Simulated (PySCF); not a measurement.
Job file and geometry (Å, from GFN2-xTB) of an NMR shielding run on SMILES Cl[C@H](/C=C/OC)[GeH3], C4H9ClGeO, PySCF 2.14.0, density-fitted response routines, GIAO PBE0/pcSseg-1 NMR shielding, non-relativistic, gas phase; density fitting, a coarse starting grid and PySCF grid level 2 are the driver's defaults:

```
$ OMP_NUM_THREADS=1 python probes_run.py task.json out

{"job": {"kind": "nmr", "xc": "PBE0", "basis": "pcSseg-1"}, "charge": 0, "multiplicity": 1}
C     -3.287829    -0.281879    -0.144618
O     -2.020575    -0.749966     0.253407
C     -0.983494     0.093359     0.029769
C      0.273970    -0.242863     0.300713
C      1.419273     0.652022     0.053958
Cl     2.151703     1.160040     1.628627
Ge     2.947584    -0.213413    -0.867694
H     -3.999071    -1.059456     0.126527
H     -3.328076    -0.114119    -1.226308
H     -3.551984     0.646864     0.372005
H     -1.230576     1.059130    -0.401778
H      0.484638    -1.205547     0.743459
H      1.095984     1.575448    -0.426120
H      3.352047    -1.416639    -0.088098
H      2.576195    -0.634116    -2.257900
H      4.092611     0.740081    -0.926402
```

Task: What does the program print?

Result: 
```
coarse grid: 61880 points
cycle   1  E = -2769.1781390841  dE =  1.228e-01  |g| = 9.645e-01  |ddm| = 3.672e+00
cycle   2  E = -2769.1299229719  dE =  4.822e-02  |g| = 1.054e+00  |ddm| = 1.234e+00
cycle   3  E = -2769.2603780221  dE = -1.305e-01  |g| = 1.747e-01  |ddm| = 8.034e-01
cycle   4  E = -2769.2648907766  dE = -4.513e-03  |g| = 7.316e-02  |ddm| = 1.533e-01
cycle   5  E = -2769.2657186753  dE = -8.279e-04  |g| = 1.661e-02  |ddm| = 6.220e-02
cycle   6  E = -2769.2657820182  dE = -6.334e-05  |g| = 5.197e-03  |ddm| = 1.745e-02
cycle   7  E = -2769.2657877533  dE = -5.735e-06  |g| = 9.635e-04  |ddm| = 5.170e-03
final grid: 129176 points
cycle   8  E = -2769.2658022806  dE =  1.155e-07  |g| = 1.234e-03  |ddm| = 2.519e-03
cycle   9  E = -2769.2658016265  dE =  6.541e-07  |g| = 2.030e-03  |ddm| = 3.055e-03
cycle  10  E = -2769.2658026431  dE = -1.017e-06  |g| = 2.570e-04  |ddm| = 1.914e-03
cycle  11  E = -2769.2658026562  dE = -1.307e-08  |g| = 4.640e-05  |ddm| = 2.366e-04
cycle  12  E = -2769.2658026566  dE = -4.011e-10  |g| = 7.708e-06  |ddm| = 3.786e-05
converged SCF energy = -2769.2658026566

GIAO shielding tensors (ppm)
atom      isotropic    diamagn.    paramagn.     s11        s22        s33       span
  0 C      126.705     242.573    -115.868     94.038    101.456    184.620     90.581
  1 O      238.257     396.469    -158.212    132.781    289.776    292.213    159.433
  2 C       29.128     255.872    -226.744    -59.223     65.551     81.055    140.278
  3 C       72.889     254.436    -181.547    -19.181     92.321    145.527    164.708
  4 C      138.122     244.113    -105.992    106.801    138.141    169.422     62.621
  5 Cl     753.174    1147.039    -393.865    517.195    688.801   1053.527    536.332
  6 Ge    1526.506    2754.547   -1228.040   1449.629   1458.729   1671.161    221.532
  7 H       27.797      26.859       0.938     23.960     25.703     33.729      9.768
  8 H       28.095      28.239      -0.145     24.501     25.993     33.790      9.289
  9 H       28.039      27.822       0.217     24.564     25.904     33.649      9.086
 10 H       25.338      34.179      -8.840     22.415     23.371     30.230      7.815
 11 H       26.347      32.930      -6.583     23.377     24.604     31.060      7.684
 12 H       27.729      30.616      -2.887     24.710     26.134     32.344      7.634
 13 H       28.006      28.908      -0.902     21.740     23.872     38.405     16.665
 14 H       27.864      28.479      -0.615     20.870     22.802     39.919     19.049
 15 H       27.829      28.927      -1.099     20.836     23.331     39.318     18.482
```

Relativistic effects, spin–orbit coupling among them, are left out; they matter for Ge and for the light atoms bonded to it.

Size and cost of the density-fitted run: 195 basis functions, 76 s wall time on 1 thread of an Arm Neoverse N1, shared host; peak memory 1 GiB.
